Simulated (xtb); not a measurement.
xtb was given this input:
```
$ xtb mol.xyz --gfn 0 --gbsa water --json

# file mol.xyz
5

C     -0.00102295     0.00710830     0.48100116
H     -0.00334391     0.02323614     1.57233262
Cl     0.00925814     1.67396575    -0.11215631
Cl     1.44662035    -0.84673105    -0.07184825
Cl    -1.45532076    -0.83111035    -0.07825071
```

### Question
Although water is requested, this GFN0-xTB run reports a solvation free energy of zero, so its total energy shouldn't be used to judge the effect of the solvent. What does this run give for the total energy, HOMO-LUMO gap, partial charges in atom order?

### Answer

```json
{
  "total_energy": "-15.5131 Eh",
  "HOMO-LUMO gap": "5.23 eV",
  "partial_charges_in_atom_order": "C1 0.22, H2 0.14, Cl3 -0.12, Cl4 -0.12, Cl5 -0.12"
}
```
